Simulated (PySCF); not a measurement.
C4H12O4Ti, triplet, at a GFN2-xTB geometry (such geometries of metal compounds can be far from the true shape) (the multiplicity is a formal guess) (in this run its highest filled SCF level lies above zero, so its values depend strongly on the basis, on diffuse functions most of all). Base run: MN15/STO-3G run with PySCF.

Here is a job for PySCF.
```python
from pyscf import gto, scf, dft

mol = gto.M(
    atom='''
Ti    0.20428409    0.01719143    0.18943717
O    -1.57175937    0.20905870    0.43486864
C    -1.71222896    0.89942815    1.63310933
H    -0.90505706    1.65838599    1.73697637
H    -2.68926980    1.40893968    1.65796989
H    -1.64383368    0.20814387    2.49136806
O     0.91106053   -0.81005718   -1.30941650
C     0.09971377   -0.83738829   -2.42374965
H     0.29934767    0.04691736   -3.05934113
H     0.32335633   -1.72874078   -3.03387543
H    -0.97718831   -0.83599539   -2.14945761
O     0.70581010   -1.19491738    1.45638054
C     0.46012773   -2.44463085    0.95879222
H     0.83287232   -2.48166689   -0.09879669
H     1.01062645   -3.20725035    1.53532784
H    -0.62041800   -2.68550771    0.94558554
O     0.77138312    1.73121427    0.00232228
C     0.09178883    2.38925700   -1.00172632
H    -0.96831077    2.05667919   -1.04842929
H     0.12466019    3.47818711   -0.82992120
H     0.55060104    2.18131338   -1.98681744
''',
    basis='sto-3g',
    spin=2,
    verbose=3,
)

mf = dft.UKS(mol)
mf.xc = 'mn15'
mf.kernel()
mf.analyze()
```

The base run was repeated with changes; each row names its change, and settings that it needs were set with it.

```tsv
change	ΔE vs base (mEh)	grid points	electrons on the grid	outcome
base	0.000	251400	90.00000	converged
grids.level = 7	-	-	-	cut at the time limit
grids.radi_method = delley	-0.002	268992	90.00000	converged
grids.level = 5	-	-	-	cut at the time limit
grids.level = 0	-26.194	18552	90.01835	converged
grids.level = 4	-0.049	446696	90.00003	converged
grids.prune = dft.gen_grid.sg1_prune	-	-	-	stopped with an error
grids.atom_grid = (150, 974)	-	-	-	cut at the time limit
```

Open shells are given as the SCF converged; they aren't shown to be the lowest states, and a large step between rows can be another state.

- grids.prune = dft.gen_grid.sg1_prune: ended with `IndexError: index 22 is out of bounds for axis 0 with size 19`
